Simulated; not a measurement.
Values are calculated unless marked as measured or tabulated.
Question: The mean radii <r> (bohr) of the occupied orbitals of an atom or ion are listed with their occupations. Code: a radial shooting solver on a logarithmic mesh with Libxc functionals. Model: scalar-relativistic Kohn-Sham, PBE, spin-polarised, spherical densities, finite nucleus; Fermi nuclear charge, rms radius of each element as measured or else 0.836 A^(1/3) + 0.57 fm.

orbital  occ.      <r>
1s up       1  0.01366
1s down     1  0.01366
2s up       1  0.05733
2s down     1  0.05733
2p up       3  0.05340
2p down     3  0.05340
3s up       1   0.1479
3s down     1   0.1479
3p up       3   0.1521
3p down     3   0.1521
3d up       5   0.1383
3d down     5   0.1383
4s up       1   0.3199
4s down     1   0.3199
4p up       3   0.3443
4p down     3   0.3443
4d up       5   0.3570
4d down     5   0.3569
4f up       7   0.3524
4f down     7   0.3521
5s up       1   0.6566
5s down     1   0.6558
5p up       3   0.7289
5p down     3   0.7284
5d up       5   0.8219
5d down     3   0.8223

Name the element and its charge. Open shells, if any, are filled with parallel spins first.

Answer: Z = 92, uranium, charge +16: U16+ in [Xe] 4f14 5d8. The 1s radius gives Z: for a bare nucleus <r> = (2 gamma + 1)/(2Z) with gamma = sqrt(1 - (Z/c)^2), 0.01349 bohr for Z = 92, and screening makes it slightly larger (0.01366 here). The occupations add up to 76, and the charge is Z minus that.

The calculation behind this took 0.29 s (wall time) on one thread (processor not recorded).
